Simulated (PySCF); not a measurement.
# Spinor energies of Es⁶²⁺ (einsteinium, charge +62)

Start: [Kr] 4d1; 4d5/2 filled at m_j = +5/2. Calculated with PySCF 2.14 in an uncontracted even-tempered set (16 s from 11 bohr⁻², ratio 2.8; 14 p from 15 bohr⁻², ratio 2.8; 9 d from 15 bohr⁻², ratio 2.8; 3 f from 52 bohr⁻², ratio 3): generalised Hartree-Fock with the X2C-1e Hamiltonian and a Gaussian nucleus; one run each with spin-orbit coupling (SO) screened by Boettger's factors, then bare. This is a chosen level, not necessarily the ground level.

| spinor shell | electrons | ε, screened SO (eV) | ε, bare SO (eV) | weight of nominal j (bare SO) | rms radius, bare SO (bohr) |
| --- | --- | --- | --- | --- | --- |
| 1s1/2 | 2 | -142963.7 | -142957.1 | 1.000 | 0.0136 |
| 2s1/2 | 2 | -30690.2 | -30688.0 | 1.000 | 0.0551 |
| 2p1/2 | 2 | -29780.5 | -29901.9 | 1.000 | 0.0456 |
| 2p3/2 | 4 | -24229.0 | -24202.1 | 1.000 | 0.0564 |
| 3s1/2 | 2 | -10629.2 | -10628.5 | 1.000 | 0.140 |
| 3p1/2 | 2 | -10226.3 | -10255.0 | 1.000 | 0.132 |
| 3p3/2 | 4 | -8861.1 | -8854.3 | 1.000 | 0.152 |
| 3d3/2 | 4 | -8263.4 | -8282.5 | 1.000 | 0.130 |
| 3d5/2 | 6 | -7998.0 | -7986.4 | 1.000 | 0.135 |
| 4s1/2 | 2 | -4994.2 | -4994.0 | 1.000 | 0.292 |
| 4p1/2 | 2 | -4816.9 | -4826.4 | 1.000 | 0.283 |
| 4p3/2 | 4 | -4368.5 | -4366.2 | 1.000 | 0.310 |
| 4d5/2 | 1 | -4028.8 | -4024.8 | 1.000 | 0.304 |

```csv
quantity,screened SO,bare SO
E (hartree),-30719.73196,-30727.00428
M_J,5/2,5/2
⟨J²⟩,8.750,8.750
⟨L²⟩,6.303,6.320
⟨S²⟩,1.053,1.070
```

Each row is a mean over spinors that exchange with the open shell spreads, by up to 21.081 eV (4p3/2).

Breit and QED terms are absent; they matter most for the inner s and p1/2 levels.

Densities and radii are taken from the X2C orbitals without a picture-change correction, which distorts them close to the nucleus.
